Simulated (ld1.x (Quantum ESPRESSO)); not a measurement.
Results of a calculation; reference values are marked as such.
# Pseudopotentials across the periodic table

Generated with ld1.x 7.5 (TM, RRKJ, ultrasoft, PAW), atompaw 4.2 or ONCVPSP 4.0.1. The cutoff is in Ry: for ld1.x and atompaw files where the sum of valence levels is converged to 10 mRy in a Bessel basis, for ONCV files where the hardest occupied wave has 1 mHa per electron of residual kinetic energy. The error is the largest all-electron minus pseudo excitation energy over each file’s own test configurations (ionisations up to +4, promotions, holes and added fractions of an electron), all of which were solved. The labels leave out finer settings (local radius, basis sizes, second energies), which also bear on the numbers. Spin-polarised tests are not counted. The rows are a selection from randomly drawn settings: files with unsolved tests, undetermined cutoffs or missed reference levels are left out.

```csv
element,potential,cutoff (Ry),largest error (meV),bound ghosts
Li,"PAW, LDA (PZ), non-relativistic, rc 0.95/3.90 (sp), local smoothed, core correction no, reference 1s2 2s0 2p0",50,-132,none
N,"PAW, Wu–Cohen, scalar-relativistic, rc 1.14/2.38/2.60 (spd), local smoothed, core correction yes, reference 2s2 2p3",15,-62,none
Sc,"TM, PBE, scalar-relativistic, rc 3.70/3.26/2.98/3.82 (spdf), local f, core correction yes, reference 3d1 4s2 4p0",25,+270,none
Co,"PAW, PBEsol, scalar-relativistic, rc 1.24/1.80/1.75 (spd), local smoothed, core correction yes, reference 3s2 3p6 3d7 4s2 4p0",50,-34,none
Br,"PAW, LDA (PZ), scalar-relativistic, rc 1.45/1.90/0.90/1.45 (spdf), local smoothed, core correction yes, reference 3d10 4s1 4p6",200,-255,none
Pb,"ultrasoft, LDA (PZ), fully relativistic, rc 1.85/2.95 (sp), local smoothed, core correction no, reference 6s1 6p3",10,+125,none
```

**Question.** Fill in the row for Hg: TM, PBE, fully relativistic, rc 2.00/3.30/1.20 (spd), local s, core correction yes, reference 5d10 6s2 6p0.

**Answer.** cutoff 70 Ry, largest error -532 meV, bound ghosts: none.

**Question.** Fill in the row for Cl: ultrasoft, LDA (PZ), non-relativistic, rc 1.35/1.00/1.56 (spd), local d, core correction no, reference 3s2 3p5.

**Answer.** cutoff 55 Ry, largest error +44 meV, bound ghosts: none.

**Question.** Fill in the row for U: ultrasoft, LDA (PZ), scalar-relativistic, rc 2.20/2.50/4.05/1.75 (spdf), local smoothed, core correction yes, reference 5f3 6s2 6p6 6d1 7s2 7p0.

**Answer.** cutoff 45 Ry, largest error -89 meV, bound ghosts: none.

Cost: 9 timed runs behind this needed 0.65 to 4.2 s of wall time each (median 1.6 s), on one thread (processor not recorded).
